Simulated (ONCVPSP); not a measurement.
# aluminium (Al): ONCV pseudisation with LDA (Perdew-Zunger), scalar-relativistic reference atom.

ONCVPSP 4.0.1 input, shortened (lines: element, Z, core and valence counts, functional; n l f; lmax; l rc ep ncon nbas qcut; lloc lpopt rc5 dvloc0; l nproj debl; icmod fcfact rcfact), LDA (Perdew-Zunger), scalar-relativistic:

```
  Al 13.00    3    2        3      upf
    1    0    2.00
    2    0    2.00
    2    1    6.00
    3    0    2.00
    3    1    1.00
    2
    0    2.10    0.00    5    9    3.20
    1    2.55    0.00    3    5    2.80
    2    2.00    0.25    4    6    5.20
    4    1    1.30    0.00
    0    2    1.10
    1    3    3.90
    2    2    1.90
    0    0.00    0.00
```

All-electron outer shells of the reference configuration (LDA (Perdew-Zunger), scalar-relativistic, ld1.x):

| shell | level (eV) | outermost node (bohr) | outermost maximum (bohr) |
| --- | --- | --- | --- |
| 2s | -107.50 | 0.17 | 0.50 |
| 2p | -69.71 | – | 0.43 |
| 3s | -7.84 | 0.80 | 2.06 |
| 3p | -2.79 | 0.82 | 2.64 |

Q: Is a potential produced?

A: No. ONCVPSP 4.0.1 stopped with "test_data: must have ncon+3 <= nbas <= ncon+5, l= 2": the input breaks a rule of the program on the basis size: nbas must lie between ncon + 3 and ncon + 5.

The ONCVPSP run behind this lasted 0.01 s of wall time on one thread (processor not recorded).
